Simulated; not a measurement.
AlBH₄SeSi, SMILES `[AlH2][B]1[SiH2][Se]1`. The species carries charge 0 and has multiplicity 1.

```xyz
8

Al    0.637   -1.962    0.422
B     0.106   -0.081   -0.294
Si   -0.641    1.715   -0.039
Se    0.183    0.848   -1.981
H     2.080   -2.208    1.043
H    -0.411   -3.157    0.402
H    -2.095    1.999   -0.061
H     0.140    2.847    0.509
```

(1) What are the harmonic wavenumbers in cm⁻¹ at PBE0-D4/def2-TZVP (finite differences of forces, unscaled)? (Best estimate.)

(2) Is this a minimum?

(3) Give the ideal-gas thermochemistry at 298.15 K and 1 bar (rigid rotor, harmonic oscillator; point group Cs, symmetry number 1).

(4) And at 400, 500, 600, 800 and 1000 K?

## Answers

(1) The calculation gave: 80, 133, 161, 290, 405, 439, 521, 552, 569, 584, 650, 766, 937, 958, 1905, 1911, 2235, 2252.

(2) Yes, all 18 modes are real.

(3) Zero-point energy 91.8 kJ/mol; H(298) − E = 112.6 kJ/mol; entropy 354.3 J/(mol·K), of which translation 171.3, rotation 118.1, vibration 65.0; G(298) − E = 6.9 kJ/mol. Modes under 100 cm⁻¹ are hindered rotations or soft bends, so the harmonic entropy is rough.

(4) 
```json
{"T (K)": "400", "H − E (kJ/mol)": "124.2", "S (J/mol/K)": "387.7", "G − E (kJ/mol)": "-30.9"}
{"T (K)": "500", "H − E (kJ/mol)": "136.9", "S (J/mol/K)": "416.0", "G − E (kJ/mol)": "-71.1"}
{"T (K)": "600", "H − E (kJ/mol)": "150.5", "S (J/mol/K)": "440.8", "G − E (kJ/mol)": "-114.0"}
{"T (K)": "800", "H − E (kJ/mol)": "179.8", "S (J/mol/K)": "482.8", "G − E (kJ/mol)": "-206.5"}
{"T (K)": "1000", "H − E (kJ/mol)": "211.1", "S (J/mol/K)": "517.7", "G − E (kJ/mol)": "-306.6"}
```

Wall-clock times of runs on this molecule (8 atoms): PBE0-D4/def2-TZVP relaxation, 44 s; PBE0-D4/def2-TZVP vibrational analysis, 2.9 min. They ran on 2 threads of Arm Neoverse V2. The hosts were shared with other jobs. The program was a development build.
